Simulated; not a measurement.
Reactions of ClH7N2Si2, SMILES `N[Si](N)([SiH3])Cl`.

Isolated molecules relaxed with PBE0-D4/def2-TZVP; ΔE leaves out vibrations. CCSD(T)/CBS adds triple-zeta CCSD(T) − MP2 to the extrapolated MP2 energy (def2 sets, frozen cores). This one scheme is used for every species. Functionals use def2-TZVPP. def2 core potentials past Kr. For Br, Te outer-core shells are correlated without core-valence functions, which leaves a few kJ/mol of doubt a bond. Scalar relativity is left out up to krypton. One conformer a species, not always the lowest.

| reaction | ωB97X-V (eV) | CCSD(T)/CBS(def2) (eV) |
| --- | --- | --- |
| `N[Si](N)([SiH3])Cl` + HBr → `N[Si](N)(Cl)Br` + SiH₄ | -1.12 | -1.15 |
| `N[Si](N)([SiH3])Cl` + H₂ → `N[SiH](N)Cl` + SiH₄ | -0.30 | -0.27 |
| `N[Si](N)([SiH3])Cl` + `OC[TeH]` → `[SiH3]OC[TeH]` + `N[SiH](N)Cl` | -0.92 | -0.95 |
| `N[Si](N)([SiH3])Cl` + `N=C(N)F` → `N[Si](N)(N)Cl` + `N=C(F)[SiH3]` | -0.53 | -0.66 |
| `N[Si](N)([SiH3])Cl` + `CC` → `CC[Si](N)(N)Cl` + SiH₄ | -0.08 | -0.08 |
| `N[Si](N)([SiH3])Cl` + H₂ → `N[SiH]([SiH3])Cl` + NH₃ | 0.46 | 0.49 |
| `N[Si](N)([SiH3])Cl` + `N[SiH](O)CCl` → `N[Si](N)(O)[SiH3]` + `N[SiH](Cl)CCl` | 0.04 | 0.05 |

Largest T1 diagnostic: 0.014, for `N=C(F)[SiH3]`.

Wall times of runs on species here: PBE0-D4/def2-TZVP vibrational analysis (14 runs), 0.15 s to 3.4 min each. They ran on 2 to 4 threads of various AMD EPYC and Arm Neoverse processors (where recorded). Some shared hosts; development build.
